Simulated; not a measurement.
The strontium ion Sr32+, configuration [He] 2s2 2p2. All-electron calculation, Dirac Kohn-Sham, OLYP, spin-unpolarised, spherical densities, point nucleus; open shells fill j = l - 1/2 first. Program: a radial shooting solver on a logarithmic mesh with Libxc functionals.

Radial electron density D(r) = 4 pi r^2 rho(r):

```
   r/bohr * D(r) (the largest magnitude, 45.8, reaches the edge; | marks zero)
 0.001759 | *
 0.001936 | *
 0.002131 |  *
 0.002346 |  *
 0.002582 |   *
 0.002842 |    *
 0.003129 |    *
 0.003444 |     *
 0.003791 |      *
 0.004173 |        *
 0.004593 |         *
 0.005056 |           *
 0.005566 |            *
 0.006078 |              *
  0.00669 |                 *
 0.007364 |                   *
 0.008106 |                      *
 0.008923 |                         *
 0.009822 |                            *
  0.01081 |                               *
   0.0119 |                                   *
   0.0131 |                                      *
  0.01442 |                                          *
  0.01587 |                                             *
  0.01747 |                                                *
  0.01923 |                                                  *
  0.02117 |                                                    *
   0.0233 |                                                      *
  0.02565 |                                                      *
  0.02824 |                                                     *
  0.03108 |                                                    *
  0.03421 |                                                  *
  0.03766 |                                              *
  0.04146 |                                           *
  0.04563 |                                       *
  0.05023 |                                   *
  0.05529 |                               *
  0.06086 |                            *
    0.067 |                          *
  0.07375 |                          *
  0.08118 |                          *
  0.08936 |                           *
  0.09836 |                             *
   0.1083 |                              *
   0.1192 |                               *
   0.1301 |                               *
   0.1433 |                              *
   0.1577 |                           *
   0.1736 |                       *
   0.1911 |                   *
   0.2103 |              *
   0.2315 |          *
   0.2548 |      *
   0.2805 |   *
   0.3088 | *
   0.3399 |*
   0.3741 |*
   0.4118 *
   0.4533 *
    0.499 *
   0.5493 *
```

D(r) has 2 maxima, at r = 0.0254, 0.124 bohr, and minima at 0.0749 bohr, inside which lie 2.28 electrons.

Run time: the calculation behind this took 0.03 s of wall time on one thread (processor not recorded).
